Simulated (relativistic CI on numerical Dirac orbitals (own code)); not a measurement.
# Md LXXXVIII: sensitivity of the levels to the model

Base calculation: Dirac-Coulomb-Breit CI, KLI orbitals optimised for each configuration, QED by a radiative potential, unscaled Slater integrals.

Configuration list (outside the closed core [Ne]): 3s2.3p2, 3s2.3p.3d, 3s.3p3, 3s2.3d2, 3p4, 3s.3p2.3d, 3p2.3d2, 3s.3p.3d2, 3p3.3d, 3s2.3d.4s, 3s2.3d.4p, 3s2.3p.4s, 3s.3p.3d.4s, 3s2.3p.4p, 3p3.4s, 3s.3p.3d.4p, 3s2.3p.4d, 3p3.4p, 3s2.3p.4f, 3s.3p2.4s, 3p2.3d.4s, 3s.3p2.4p, 3p2.3d.4p, 3s.3p2.4d, 3s.3p2.4f, 3s2.4s2, 3s2.3p.5s, 3s2.4s.4p, 3s2.3p.5p, 3s2.3p.5d, 3s2.3p.5f, 3s2.4p2, 3s2.3p.5g, 3s.3p.4s2, 3s.3p.4s.4p, 3s.3p2.5s. Levels of other configurations are missing.

Variants: (1) valence Slater integrals scaled by 0.9; (2) QED terms removed; (3) only the first 3 configurations. Shifts of the energy above 3s2.3p2 3P_0, in eV, for the lowest level and the first level of each name with at least 55 % of one term (blank where a level changes its place among those of its configuration and J or its character, or is not in the variant):

```
          Level     Base   Δ(1)    Δ(2)   Δ(3)
   3s2.3p2 3P_0     0.00   0.00    0.00   0.00
   3s2.3p2 3P_1  1680.24  +1.87   +0.01  +0.02
   3s2.3p2 1D_2  1692.57  +0.56   +0.03  +0.67
3s2.3p.3d 3F°_2  2005.82  +3.44   +4.22  -1.43
   3s2.3p2 3P_2  3386.13  +1.99   +0.19  +4.09
   3s2.3p2 1S_0  3416.54  -0.72   +0.21  +5.90
   3s.3p3 3D°_3  3660.13  +3.98  +13.31  -0.73
   3s.3p3 3P°_0  3670.68  +4.09  +11.38  +1.30
3s2.3p.3d 3P°_0  3763.15  -2.82   +6.56  +0.95
 3s.3p2.3d 5D_0  3946.25  +7.94  +17.88       
3s2.3p.3d 3F°_4  4047.89  +3.48   +3.29  +1.27
3s2.3p.3d 3D°_3  4092.66  -1.19   +3.40  +2.59
3s2.3p.3d 1P°_1  4110.27  -2.66          +1.92
 3s.3p2.3d 3G_5  4319.86  +3.85  +17.07
```

At this charge energies of transitions that change n are usually good to better than 1 %, and those within a shell (Δn = 0) to a few per cent.

Ionisation energy from the two ground configurations alone: base 14562.5 eV; QED terms removed 14566 eV. The NIST ASD value (theoretical) is 14560 eV.

LS names give the leading component of a level, which can be under half, so a name can repeat, a term be missing and a line seem to break the LS rules.

Timing: 4 timed runs behind this needed 0.07 to 1.9 s of wall time each, on one thread (processor not recorded).
